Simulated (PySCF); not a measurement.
## Computed structure and properties of [Ac(H2O)4]3+

System: [Ac(H2O)4]3+ (singlet); start: displaced along the imaginary mode (S4). Method: PySCF 2.14.0, RKS PBE0, Ac Stuttgart RSC 1997 with ECP60, O def2-SVP, H def2-SVP; non-relativistic Hamiltonian with scalar-relativistic core potentials where named; density fitting; no spin-orbit coupling.

Input of the relaxation:

```python
mol = gto.M(atom='''
Ac    -0.00000    -0.00000    -0.00000
O      1.44319     1.45019     1.45743
H      1.60251     1.35288     2.45258
H      2.01169     2.23529     1.16484
O     -1.44319    -1.45743     1.45019
H     -2.01169    -1.16484     2.23529
H     -1.60251    -2.45258     1.35288
O      1.44319    -1.45019    -1.45743
H      2.01169    -2.23529    -1.16484
H      1.60251    -1.35288    -2.45258
O     -1.44319     1.45743    -1.45019
H     -1.60251     2.45258    -1.35288
H     -2.01169     1.16484    -2.23529''',
    basis={'Ac': 'Stuttgart RSC 1997', 'O': 'def2-SVP', 'H': 'def2-SVP'},
    ecp={'Ac': 'Stuttgart RSC 1997'},
    charge=3, spin=0)
mf = dft.RKS(mol, xc='PBE0')
mf.grids.atom_grid = (50, 194)  # f atoms: unpruned, at least (60, 302)
mf = mf.density_fit()  # fitting sets: Ac AutoAux, O def2-universal-JKFIT, H def2-universal-JKFIT
mf.conv_tol = 1e-08; mf.max_cycle = 55
mf.kernel(dm0)  # dm0: converged density of the start geometry
# quasi-Newton relaxation in Cartesian coordinates to a largest gradient under 0.00045 Eh/bohr, steps kept in the point group
```

Run from Python with OMP_NUM_THREADS=4; the lines above give its settings. Where DIIS fails, smearing, a level shift and second-order steps follow.
It took 6.6 min on 4 threads of Intel(R) Xeon(R) Platinum 8259CL CPU @ 2.50GHz (Skylake/Cascade Lake) (shared host), from the converged density of the start.

Course of the relaxation:

| step | energy above end (eV) | largest force component within the symmetry (eV/Å) |
| --- | --- | --- |
| 0 | 0.2234 | 1.376 |
| 1 | 0.0161 | 0.149 |
| 2 | 0.0140 | 0.019 |
| 3 | 0.0136 | 0.043 |
| 4 | 0.0128 | 0.022 |
| 5 | 0.0103 | 0.133 |
| 6 | 0.0086 | 0.053 |
| 7 | 0.0075 | 0.128 |
| 14 | 0.0003 | 0.039 |
| 15 | 0.0001 | 0.029 |
| 16 | 0.0001 | 0.040 |
| 17 | 0.0002 | 0.062 |
| 18 | 0.0001 | 0.034 |
| 19 | 0.0000 | 0.012 |
(The steps between are left out.)

Relaxed geometry (S4):

```xyz
13

Ac    0.0000    0.0000    0.0000
O     1.4646    1.4120    1.4700
H     1.3821    1.5767    2.4338
H     2.2634    1.9275    1.2257
O    -1.4648   -1.4700    1.4119
H    -2.2628   -1.2259    1.9280
H    -1.3825   -2.4337    1.5765
O     1.4646   -1.4120   -1.4700
H     2.2634   -1.9275   -1.2257
H     1.3821   -1.5767   -2.4338
O    -1.4648    1.4700   -1.4119
H    -1.3825    2.4337   -1.5765
H    -2.2628    1.2259   -1.9280
```

```tsv
contact	Å
Ac1–O2 (H2O)	2.510
Ac1–O5 (H2O)	2.510
Ac1–O8 (H2O)	2.510
Ac1–O11 (H2O)	2.510
```

On the finer grid (75, 302):

| Item | Value |
| --- | --- |
| HOMO | -23.44 eV |
| LUMO | -13.84 eV |
| Dipole about the centre of mass | 0.00 D |
| Set of Mulliken populations of Ac1 outside the core potential | s 4.15, p 12.11, d 10.66, f 0.26 |
| D3(BJ) dispersion energy (not in the energies) | -0.228 eV |

```csv
atom,Mulliken (e),Löwdin (e),spin (e)
Ac1,1.82,1.29,0.00
O2,-0.33,0.04,0.00
H3,0.31,0.19,0.00
H4,0.31,0.19,0.00
O5,-0.33,0.04,0.00
H6,0.31,0.19,0.00
H7,0.31,0.19,0.00
O8,-0.33,0.04,0.00
H9,0.31,0.19,0.00
H10,0.31,0.19,0.00
O11,-0.33,0.04,0.00
H12,0.31,0.19,0.00
H13,0.31,0.19,0.00
```

No frequency check is given for this geometry.

Taking off one H2O (charge 0, singlet; the rest: singlet) in vacuum, both parts rigid, costs 2.91 eV; the small basis without counterpoise inflates it. Parting with an electron moved from the ligand to the metal can be far cheaper, even downhill.

Rigid scan of H2O along the line from its metal:

(distance to O2 (Å), energy (eV)): (2.21, 0.497), (2.31, 0.191), (2.41, 0.042), (2.51, 0.000), (2.61, 0.031), (2.71, 0.107), (2.91, 0.332)

One start shape was tried, so this needn't be the lowest isomer.
